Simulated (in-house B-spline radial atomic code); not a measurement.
Successive ionisation energies of roentgenium; each step leads to the configuration of the next row (after the last: [Xe] 4f14). Dirac energy differences include first-order Breit, QED and recoil terms. NIST's values go from ground level to ground level; the uncertainty of those that are theory runs from under 0.1 % in few-electron ions to several per cent in heavy many-electron ones. Computed with a B-spline radial code for spherical atoms: Dirac-Hartree-Fock, average of the configuration, finite nuclei.

For ions that NIST doesn't list, the configuration is carried over from the isoelectronic series.

```csv
ion,configuration,ionisation energy (eV),highest orbital,largest mean radius (bohr)
Rg36+,[Xe] 4f14 5d7,1278.7,5d5/2,0.54576
Rg37+,[Xe] 4f14 5d6,1321.0,5d5/2,0.54241
Rg38+,[Xe] 4f14 5d5,?,?,?
Rg39+,[Xe] 4f14 5d4,?,?,?
Rg40+,[Xe] 4f14 5d3,1450.2,5d5/2,0.53268
Rg41+,[Xe] 4f14 5d2,1493.9,5d5/2,0.52953
Rg42+,[Xe] 4f14 5d1,1538.1,5d5/2,0.52644
```

Task: Fill in the row of Rg38+.

Result: ionisation energy (eV): 1363.7; highest orbital: 5d5/2; largest mean radius (bohr): 0.53911.

Task: Fill in the row of Rg39+.

Result: ionisation energy (eV): 1406.7; highest orbital: 5d5/2; largest mean radius (bohr): 0.53587.

Run times: 8 timed runs behind this took 0.95 to 1.6 s of wall time each (median 1.1 s), on one thread (processor not recorded).
